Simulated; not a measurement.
The numbers below are computed, except where a source is named.
Exchange energies: the exact (Fock) value of the Kohn-Sham orbitals and density-functional approximations, in hartree. Species: Si11+ [He] 2s1; Si3+ [Ne] 3s1; Xe [Xe]; Ge3+ [Ar] 3d10 4s1; Rn [Rn]. Code: a radial shooting solver on a logarithmic mesh with Libxc functionals. Model: non-relativistic Kohn-Sham, exchange-only LDA, spin-polarised, spherical densities, point nucleus. Every spin shell is full or empty, so the densities are truly spherical. Functionals are evaluated on that one density, not self-consistently.

| functional | Si11+ | Si3+ | Xe | Ge3+ | Rn |
|---|---|---|---|---|---|
| exact | -9.69396 | -19.4183 | -178.876 | -76.4953 | -387.178 |
| LDA | -8.4132 | -17.785 | -170.45 | -72.141 | -372.80 |
| B88 | -9.6574 | -19.424 | -178.90 | -76.669 | -387.28 |
| revPBE | -9.6878 | -19.407 | -178.33 | -76.459 | -386.03 |
| RPBE | -9.7142 | -19.437 | -178.42 | -76.519 | -386.15 |
| PW91 | -9.5924 | -19.391 | -178.85 | -76.624 | -387.21 |
| PW86 | -9.7274 | -19.531 | -178.45 | -76.692 | -385.44 |
| OPTX | -9.6722 | -19.422 | -181.18 | -77.219 | -394.66 |
| B86b | -9.6491 | -19.439 | -178.84 | -76.672 | -387.02 |
| EV93 | -10.098 | -19.716 | -178.20 | -76.727 | -384.94 |
| TPSS | -9.7275 | -19.476 | -178.29 | -76.574 | -385.33 |
| SCAN | -9.6736 | -19.479 | -179.14 | -76.754 | -387.25 |
| r2SCAN | -9.6683 | -19.434 | -178.65 | -76.560 | -386.32 |
| MS2 | -9.7282 | -19.454 | -177.77 | -76.289 | -384.46 |
| Tao-Mo | -9.7372 | -19.412 | -177.39 | -76.124 | -383.83 |
| TASK | -9.5154 | -18.882 | -174.93 | -74.643 | -380.25 |

Time and hardware: 5 timed runs behind this needed 0.06 to 0.27 s of wall time each (median 0.18 s), on one thread (processor not recorded).
